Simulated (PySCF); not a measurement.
PySCF input file for C4H4F2, SMILES CC#CC(F)F, HF/def2-TZVP. Geometry: r2SCAN-D4/def2-SVP.

```python
import numpy as np
from pyscf import gto, scf, dft, lo
from pyscf.data import radii
from pyscf.prop.polarizability import rks as pol

mol = gto.M(
    atom='''
    C     2.90379776    0.59818121   -0.00210006
    C     1.46844326    0.39783795   -0.04761441
    C     0.26721022    0.21609800   -0.07773108
    C    -1.18204232    0.05187903   -0.14069480
    F    -1.70449241   -0.10866426    1.10725446
    F    -1.51181371   -1.05389630   -0.86499672
    H     3.21801708    0.95823285    0.99058447
    H     3.22507990    1.34087621   -0.74962472
    H     3.43902424   -0.34293363   -0.20566448
    H    -1.67981958    0.92289243   -0.60677304
    ''',
    basis='def2-TZVP',
    charge=0,
    spin=0,
    max_memory=1600,
    verbose=4,
)
mf = scf.RHF(mol).density_fit(auxbasis='def2-universal-jkfit')
mf.conv_tol = 1e-10
mf.max_cycle = 100
mf.kernel()
mf.analyze()

# [left out here: the lines that compute and print the populations, bond orders and multipoles]
```

It prints:

```
PySCF version 2.14.0

[INPUT] verbose = 4
[INPUT] num. atoms = 10
[INPUT] num. electrons = 46
[INPUT] charge = 0
[INPUT] spin (= nelec alpha-beta = 2S) = 0
[INPUT] symmetry False subgroup None
[INPUT] Mole.unit = angstrom
[INPUT] Symbol           X                Y                Z      unit          X                Y                Z       unit  Magmom
[INPUT]  1 C      2.903797760000   0.598181210000  -0.002100060000 AA    5.487382487526   1.130398659761  -0.003968538245 Bohr   0.0
[INPUT]  2 C      1.468443260000   0.397837950000  -0.047614410000 AA    2.774955590863   0.751804767458  -0.089978194483 Bohr   0.0
[INPUT]  3 C      0.267210220000   0.216098000000  -0.077731080000 AA    0.504954133485   0.408366036066  -0.146890452567 Bohr   0.0
[INPUT]  4 C     -1.182042320000   0.051879030000  -0.140694800000 AA   -2.233736252445   0.098037158308  -0.265874639150 Bohr   0.0
[INPUT]  5 F     -1.704492410000  -0.108664260000   1.107254460000 AA   -3.221023836300  -0.205345690929   2.092407679603 Bohr   0.0
[INPUT]  6 F     -1.511813710000  -1.053896300000  -0.864996720000 AA   -2.856913863263  -1.991575370692  -1.634606899447 Bohr   0.0
[INPUT]  7 H      3.218017080000   0.958232850000   0.990584470000 AA    6.081170945373   1.810797650061   1.871933351547 Bohr   0.0
[INPUT]  8 H      3.225079900000   1.340876210000  -0.749624720000 AA    6.094517740840   2.533888803845  -1.416585417004 Bohr   0.0
[INPUT]  9 H      3.439024240000  -0.342933630000  -0.205664480000 AA    6.498813949341  -0.648050639603  -0.388649540751 Bohr   0.0
[INPUT] 10 H     -1.679819580000   0.922892430000  -0.606773040000 AA   -3.174398944882   1.744013935134  -1.146634865370 Bohr   0.0

nuclear repulsion = 211.059903934741
number of shells = 82
number of NR pGTOs = 308
number of NR cGTOs = 210
basis = def2-TZVP
ecp = {}


[settings echo left out]
init E= -353.724626946191
  HOMO = -0.27036056508771  LUMO = 0.0716096596999006  gap/eV = 9.30548
cycle= 1 E= -352.609937071681  delta_E= 1.11  |g|= 0.802  |ddm|= 5.05
  HOMO = -0.429061040014919  LUMO = 0.107474851164824  gap/eV = 14.59989
cycle= 2 E= -352.720521786261  delta_E= -0.111  |g|= 0.473  |ddm|= 1.87
  HOMO = -0.40495387019513  LUMO = 0.123632995711959  gap/eV = 14.38358
cycle= 3 E= -352.754846279082  delta_E= -0.0343  |g|= 0.0768  |ddm|= 0.489
  HOMO = -0.399958621318279  LUMO = 0.130320982079032  gap/eV = 14.42964
cycle= 4 E= -352.756468683747  delta_E= -0.00162  |g|= 0.0301  |ddm|= 0.177
  HOMO = -0.400680782075456  LUMO = 0.129668832920332  gap/eV = 14.43155
cycle= 5 E= -352.756712981573  delta_E= -0.000244  |g|= 0.00965  |ddm|= 0.048
  HOMO = -0.401172323689525  LUMO = 0.130014297106329  gap/eV = 14.45432
cycle= 6 E= -352.756737697959  delta_E= -2.47e-05  |g|= 0.00251  |ddm|= 0.0236
  HOMO = -0.401214778618635  LUMO = 0.129959589098174  gap/eV = 14.45399
cycle= 7 E= -352.756740727767  delta_E= -3.03e-06  |g|= 0.000693  |ddm|= 0.00721
  HOMO = -0.401060877886266  LUMO = 0.12999577423506  gap/eV = 14.45079
cycle= 8 E= -352.75674094349  delta_E= -2.16e-07  |g|= 0.000176  |ddm|= 0.00261
  HOMO = -0.401101191540509  LUMO = 0.130001902830773  gap/eV = 14.45205
cycle= 9 E= -352.75674095911  delta_E= -1.56e-08  |g|= 4.21e-05  |ddm|= 0.000771
  HOMO = -0.401089272841957  LUMO = 0.130001647048613  gap/eV = 14.45172
cycle= 10 E= -352.756740960189  delta_E= -1.08e-09  |g|= 1.3e-05  |ddm|= 0.000243
  HOMO = -0.401089715352456  LUMO = 0.130001670499979  gap/eV = 14.45173
cycle= 11 E= -352.756740960361  delta_E= -1.72e-10  |g|= 6.06e-06  |ddm|= 6.33e-05
  HOMO = -0.40109001998891  LUMO = 0.130001492764522  gap/eV = 14.45174
cycle= 12 E= -352.756740960415  delta_E= -5.43e-11  |g|= 3.18e-06  |ddm|= 1.59e-05
  HOMO = -0.401089965299037  LUMO = 0.130001535457855  gap/eV = 14.45174
Extra cycle  E= -352.756740960426  delta_E= -1.05e-11  |g|= 2.17e-06  |ddm|= 5.37e-06
converged SCF energy = -352.756740960426
**** SCF Summaries ****
Total Energy =                        -352.756740960425532
Nuclear Repulsion Energy =             211.059903934741413
One-electron Energy =                 -904.351404217972231
Two-electron Energy =                  340.534759322805201
Two-electron Coulomb Energy =          382.829772757342255
DFT Exchange-Correlation Energy =      -42.295013434537054
HOMO-LUMO gap [eV] =                    14.451735839036926
**** MO energy ****
MO #1   energy= -26.3096371029649  occ= 2
MO #2   energy= -26.3096173645938  occ= 2
MO #3   energy= -11.4337406833258  occ= 2
MO #4   energy= -11.2676856242208  occ= 2
MO #5   energy= -11.2657324682103  occ= 2
MO #6   energy= -11.2428499620974  occ= 2
MO #7   energy= -1.66093718030836  occ= 2
MO #8   energy= -1.59901928675951  occ= 2
MO #9   energy= -1.08896179993357  occ= 2
MO #10  energy= -1.02040117069201  occ= 2
MO #11  energy= -0.939876106268361 occ= 2
MO #12  energy= -0.796412321570666 occ= 2
MO #13  energy= -0.777543134139599 occ= 2
MO #14  energy= -0.758997721591789 occ= 2
MO #15  energy= -0.667473595236492 occ= 2
[...]
pop of  1 C 5s            0.00030
pop of  1 C 2px           1.09705
pop of  1 C 2py           0.96394
pop of  1 C 2pz           0.94305
pop of  1 C 3px           0.00401
pop of  1 C 3py           0.00302
pop of  1 C 3pz           0.00281
pop of  1 C 4px           0.00133
pop of  1 C 4py           0.00031
pop of  1 C 4pz           0.00026
pop of  1 C 3dxy          0.00161
pop of  1 C 3dyz          0.00010
pop of  1 C 3dz^2         0.00101
pop of  1 C 3dxz          0.00141
pop of  1 C 3dx2-y2       0.00269
pop of  1 C 4dxy          0.00030
pop of  1 C 4dyz          0.00001
pop of  1 C 4dz^2         0.00005
pop of  1 C 4dxz          0.00034
pop of  1 C 4dx2-y2       0.00015
pop of  1 C 4f-3          0.00059
pop of  1 C 4f-2          0.00004
pop of  1 C 4f-1          0.00004
pop of  1 C 4f+0          0.00015
pop of  1 C 4f+1          0.00096
pop of  1 C 4f+2          0.00023
pop of  1 C 4f+3          0.00139
pop of  2 C 1s            1.99998
pop of  2 C 2s            0.93865
pop of  2 C 3s            0.00668
pop of  2 C 4s            0.00056
pop of  2 C 5s            0.00028
pop of  2 C 2px           1.08359
pop of  2 C 2py           1.03842
pop of  2 C 2pz           1.04871
pop of  2 C 3px           0.00505
pop of  2 C 3py           0.00425
pop of  2 C 3pz           0.00354
pop of  2 C 4px           0.00124
pop of  2 C 4py           0.00032
pop of  2 C 4pz           0.00024
pop of  2 C 3dxy          0.00126
pop of  2 C 3dyz          0.00021
pop of  2 C 3dz^2         0.00118
pop of  2 C 3dxz          0.00127
pop of  2 C 3dx2-y2       0.00319
pop of  2 C 4dxy          0.00049
pop of  2 C 4dyz          0.00004
pop of  2 C 4dz^2         0.00009
pop of  2 C 4dxz          0.00048
pop of  2 C 4dx2-y2       0.00016
pop of  2 C 4f-3          0.00078
pop of  2 C 4f-2          0.00007
pop of  2 C 4f-1          0.00006
pop of  2 C 4f+0          0.00025
pop of  2 C 4f+1          0.00120
pop of  2 C 4f+2          0.00039
pop of  2 C 4f+3          0.00174
pop of  3 C 1s            1.99999
pop of  3 C 2s            0.90544
pop of  3 C 3s            0.00787
pop of  3 C 4s            0.00099
pop of  3 C 5s            0.00019
pop of  3 C 2px           0.94667
pop of  3 C 2py           0.83513
pop of  3 C 2pz           0.66601
pop of  3 C 3px           0.00975
pop of  3 C 3py           0.00947
pop of  3 C 3pz           0.01060
pop of  3 C 4px           0.00134
pop of  3 C 4py           0.00088
pop of  3 C 4pz           0.00037
pop of  3 C 3dxy          0.00279
pop of  3 C 3dyz          0.00605
pop of  3 C 3dz^2         0.00599
pop of  3 C 3dxz          0.00296
pop of  3 C 3dx2-y2       0.00625
pop of  3 C 4dxy          0.00034
pop of  3 C 4dyz          0.00029
pop of  3 C 4dz^2         0.00025
pop of  3 C 4dxz          0.00052
pop of  3 C 4dx2-y2       0.00021
pop of  3 C 4f-3          0.00028
pop of  3 C 4f-2          0.00023
pop of  3 C 4f-1          0.00059
pop of  3 C 4f+0          0.00070
pop of  3 C 4f+1          0.00054
pop of  3 C 4f+2          0.00062
pop of  3 C 4f+3          0.00086
pop of  4 F 1s            1.99999
pop of  4 F 2s            1.84174
pop of  4 F 3s            0.00405
pop of  4 F 4s            0.00081
pop of  4 F 5s            0.00003
pop of  4 F 2px           1.90334
pop of  4 F 2py           1.95052
pop of  4 F 2pz           1.61661
pop of  4 F 3px           0.00335
pop of  4 F 3py           0.00317
pop of  4 F 3pz           0.00164
pop of  4 F 4px           0.00094
pop of  4 F 4py           0.00092
pop of  4 F 4pz           0.00129
pop of  4 F 3dxy          0.00031
pop of  4 F 3dyz          0.00124
pop of  4 F 3dz^2         0.00361
pop of  4 F 3dxz          0.00270
pop of  4 F 3dx2-y2       0.00029
pop of  4 F 4dxy          0.00005
pop of  4 F 4dyz          0.00014
pop of  4 F 4dz^2         0.00035
pop of  4 F 4dxz          0.00028
pop of  4 F 4dx2-y2       0.00003
pop of  4 F 4f-3          0.00000
pop of  4 F 4f-2          0.00003
pop of  4 F 4f-1          0.00006
pop of  4 F 4f+0          0.00012
pop of  4 F 4f+1          0.00015
pop of  4 F 4f+2          0.00004
pop of  4 F 4f+3          0.00000
pop of  5 F 1s            1.99999
pop of  5 F 2s            1.84174
pop of  5 F 3s            0.00405
pop of  5 F 4s            0.00081
pop of  5 F 5s            0.00003
pop of  5 F 2px           1.93953
pop of  5 F 2py           1.68749
pop of  5 F 2pz           1.84345
pop of  5 F 3px           0.00354
pop of  5 F 3py           0.00204
pop of  5 F 3pz           0.00258
pop of  5 F 4px           0.00092
pop of  5 F 4py           0.00117
pop of  5 F 4pz           0.00106
pop of  5 F 3dxy          0.00146
pop of  5 F 3dyz          0.00337
pop of  5 F 3dz^2         0.00084
pop of  5 F 3dxz          0.00066
pop of  5 F 3dx2-y2       0.00183
pop of  5 F 4dxy          0.00016
pop of  5 F 4dyz          0.00034
pop of  5 F 4dz^2         0.00010
pop of  5 F 4dxz          0.00008
pop of  5 F 4dx2-y2       0.00017
pop of  5 F 4f-3          0.00005
pop of  5 F 4f-2          0.00007
pop of  5 F 4f-1          0.00007
pop of  5 F 4f+0          0.00005
pop of  5 F 4f+1          0.00001
pop of  5 F 4f+2          0.00010
pop of  5 F 4f+3          0.00006
pop of  6 H 1s            0.86128
pop of  6 H 2s            0.00520
pop of  6 H 3s            0.00210
pop of  6 H 2px           0.00021
pop of  6 H 2py           0.00015
pop of  6 H 2pz           0.00101
pop of  7 H 1s            0.86368
pop of  7 H 2s            0.00515
pop of  7 H 3s            0.00208
pop of  7 H 2px           0.00022
pop of  7 H 2py           0.00058
pop of  7 H 2pz           0.00057
pop of  8 H 1s            0.86112
pop of  8 H 2s            0.00524
pop of  8 H 3s            0.00211
pop of  8 H 2px           0.00043
pop of  8 H 2py           0.00089
pop of  8 H 2pz           0.00005
pop of  9 H 1s            0.86304
pop of  9 H 2s            0.00866
pop of  9 H 3s            0.00301
pop of  9 H 2px           0.00078
pop of  9 H 2py           0.00136
pop of  9 H 2pz           0.00064
 [note: PySCF takes these on meta-Lowdin orbitals]
 ** Mulliken atomic charges  **
charge of    0C =     -0.27994
charge of    1C =      0.01360
charge of    2C =     -0.14435
charge of    3C =      0.57583
charge of    4F =     -0.33780
charge of    5F =     -0.33780
charge of    6H =      0.13005
charge of    7H =      0.12772
charge of    8H =      0.13017
charge of    9H =      0.12252
Dipole moment(X, Y, Z, Debye):  2.56427,  1.91635, -0.66258
Mulliken charges [-0.405   0.0982 -0.1244  0.4044 -0.2624 -0.2624  0.1528  0.1496  0.1534
  0.0957] spin [0. 0. 0. 0. 0. 0. 0. 0. 0. 0.]
lowdin charges [-0.2531 -0.0658 -0.0728 -0.3586  0.1002  0.1002  0.1389  0.137   0.1388
  0.1353] spin [0. 0. 0. 0. 0. 0. 0. 0. 0. 0.]
meta_lowdin charges [-0.2799  0.0136 -0.1444  0.5758 -0.3378 -0.3378  0.1301  0.1277  0.1302
  0.1225] spin [0. 0. 0. 0. 0. 0. 0. 0. 0. 0.]
IAO charges [-0.3747  0.0197 -0.1404  0.5643 -0.3484 -0.3484  0.1594  0.157   0.1596
  0.152 ] spin [0. 0. 0. 0. 0. 0. 0. 0. 0. 0.]
bond order C1-C2: Mayer 0.929, Wiberg (Lowdin) 1.359
bond order C1-C3: Mayer -0.092, Wiberg (Lowdin) 0.245
bond order C2-C3: Mayer 2.805, Wiberg (Lowdin) 2.772
bond order C2-C4: Mayer -0.101, Wiberg (Lowdin) 0.265
bond order C3-C4: Mayer 1.103, Wiberg (Lowdin) 1.233
bond order C3-F5: Mayer -0.010, Wiberg (Lowdin) 0.112
bond order C4-F5: Mayer 1.010, Wiberg (Lowdin) 1.651
bond order C3-F6: Mayer -0.010, Wiberg (Lowdin) 0.112
bond order C4-F6: Mayer 1.010, Wiberg (Lowdin) 1.651
bond order C1-H7: Mayer 0.989, Wiberg (Lowdin) 0.882
bond order C1-H8: Mayer 0.991, Wiberg (Lowdin) 0.884
bond order C1-H9: Mayer 0.989, Wiberg (Lowdin) 0.883
bond order C4-H10: Mayer 1.021, Wiberg (Lowdin) 0.862
dipole / D [ 2.5643  1.9163 -0.6626] traceless quadrupole (Buckingham) / D A [[ 8.1912 -2.0274  2.4285]
 [-2.0274 -2.8733 -1.9137]
 [ 2.4285 -1.9137 -5.3179]]
ESP charges [-0.5593  0.1982 -0.3668  0.5684 -0.2495 -0.2476  0.198   0.1869  0.2061
  0.0657]
Isotropic polarizability 45.3866424106
Polarizability anisotropy 29.9275101726
```

Self-consistency was reached.
